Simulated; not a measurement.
Reactions of H₆Si₂Te, SMILES `[SiH3][SiH2][TeH]`.

Calculated with an electronic-structure code (gas phase, PBE0-D4/def2-TZVP geometries, no zero-point term in ΔE). CCSD(T)/CBS is the MP2 limit (def2-TZVPP, def2-QZVPP) plus CCSD(T) − MP2 in def2-TZVPP, frozen cores. This one scheme is used for every species. DFT in def2-TZVPP. def2 core potentials past Kr. For As, Ge, Te outer-core shells are correlated without core-valence functions, which leaves a few kJ/mol of doubt a bond. Scalar relativity is left out up to krypton. One conformer a species, not always the lowest.

```
                                                                                reaction  PBE0-D4 (kJ/mol)  MP2/CBS(def2) (kJ/mol)  HF/CBS(def2) (kJ/mol)  CCSD(T)/CBS(def2) (kJ/mol)
                  `[SiH3][SiH2][TeH]` + `[CH3][ZnH]` → `[CH3][Zn][TeH]` + `[SiH3][SiH3]`               -63                     -69                    -88                         -70
`[SiH3][SiH2][TeH]` + `[OH][GeH2][O][SiH3]` → `[SiH3][O][GeH2][O][SiH3]` + `[SiH3][TeH]`               -76                     -98                   -125                         -93
      `[SiH3][SiH2][TeH]` + `[AlH2][NH][SiH3]` → `[SiH3][NH][AlH][TeH]` + `[SiH3][SiH3]`               -58                     -58                    -61                         -59
                 `[SiH3][SiH2][TeH]` + `OC[SiH2]Cl` → `[SiH3]OC[SiH2]Cl` + `[SiH3][TeH]`               -62                     -86                   -112                         -79
                                 `[SiH3][SiH2][TeH]` + `CF` → `FC[TeH]` + `[SiH3][SiH3]`               106                     111                    107                         103
                     `[SiH3][SiH2][TeH]` + `OP[SiH3]` → `OP[SiH2][SiH3]` + `[SiH3][TeH]`                -1                       2                      0                           1
                                   `[SiH3][SiH2][TeH]` + CH₃OH → `CO[SiH2][SiH3]` + H₂Te                -8                      -9                    -38                         -15
                     `[SiH3][SiH2][TeH]` + `N[SiH2]S` → `[SiH3]N[SiH2]S` + `[SiH3][TeH]`               -38                     -57                    -69                         -51
                        `[SiH3][SiH2][TeH]` + `N[AsH2]` → `N[AsH][TeH]` + `[SiH3][SiH3]`                -6                      -2                     -3                          -3
            `[SiH3][SiH2][TeH]` + `[F][AlH][SH]` → `[F][Al]([SiH3])[SH]` + `[SiH3][TeH]`                -4                       1                     -7                          -2
```

Largest T1 diagnostic: 0.014, for `[CH3][ZnH]`.

Wall times of runs on species here (3 to 13 atoms): PBE0-D4/def2-TZVPP single point (24 runs), 0.25 to 4.9 s each on 2 to 8 threads; MP2/def2-QZVPP single point (18 runs), 7.5 to 33 s each on 2 to 8 threads; PBE0-D4/def2-TZVP relaxation (24 runs), 1.4 s to 2.7 min each on 2 to 8 threads; CCSD(T)/def2-TZVPP single point (22 runs), 0.75 s to 4.9 min each on 2 to 8 threads; CCSD(T)/def2-QZVPP single point (4 runs), 3 s to 4.3 min each on 2 threads; PBE0-D4/def2-TZVP vibrational analysis (19 runs), 1.5 s to 3.1 min each on 2 to 8 threads. They ran on various AMD EPYC, Arm Neoverse and Intel Xeon processors (where recorded). Some hosts were shared with other jobs. The program was a development build.
